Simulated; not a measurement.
Stretching the Bi1–H2 bond in BiClH2 (SMILES [Cl][BiH2]) (multiplicity 1 held, fragments rigid). Energies count from the point at 1.802 Å.
Geometry at that point (charge 0, multiplicity 1):
```
atom    x (Å)    y (Å)    z (Å)
----  -------  -------  -------
Bi    -0.2674  -0.2143   0.2276
H     -1.6569   0.3555  -0.7689
H     -0.1066  -1.6562  -0.8418
Cl     1.4091   1.1227  -1.0164
```

Restricted levels (R-, RO-) in cc, def2 and unpolarised 6-31G sets keep to the state of the molecule at rest. U- levels take the lowest unrestricted solution at each point, which mixes spins at long bonds. Active spaces are followed from a long bond inwards. Levels need not reach the same state.

Correlated levels freeze the cores. Filled d and f shells under p-block atoms count as core.

Run with an electronic-structure code (Gaussian basis) for Hartree–Fock, density functionals and correlated methods. Each number belongs to the level named beside it. In def2 rows elements past Kr take small-core potentials, without spin–orbit coupling.

| level | energy at R = 5.767 Å (eV) |
|---|---|
| R-HF/def2-SVP | 6.289 |
| R-MP2/def2-SVP | … |
| R-SCS-MP2/def2-SVP | 2.332 |
| R-CCSD/def2-SVP | 2.792 |
| U-CCSD/def2-SVP | 2.436 |
| R-CCSD(T)/def2-SVP | 2.077 |
| U-CCSD(T)/def2-SVP | 2.448 |
| SC-NEVPT2 on CASSCF(2,2)/def2-SVP | 2.376 |
| FIC-MRCISD+Q on CASSCF(2,2)/def2-SVP | 2.467 |

At this distance R-CCSD ends too high and R-CCSD(T) too low beside the unrestricted and multireference rows: this is a failure of methods built on one closed-shell determinant, restricted MP2 included, and their values are not the bond's true energy.

### Question
Fill in the missing entries.

### Answer

- R-MP2/def2-SVP, energy at R = 5.767 Å (eV): 2.933

Doubts at one or more of the structures used: a restricted determinant that unrestricted orbitals would lower (R-HF/def2-SVP, R-MP2/def2-SVP, R-SCS-MP2/def2-SVP, R-CCSD/def2-SVP, R-CCSD(T)/def2-SVP); other coupled-cluster roots lie near (R-CCSD/def2-SVP, R-CCSD(T)/def2-SVP); T1 above 0.05 (R-CCSD/def2-SVP, R-CCSD(T)/def2-SVP); a spin-contaminated determinant (U-CCSD/def2-SVP, U-CCSD(T)/def2-SVP).

The program is an electronic-structure code.
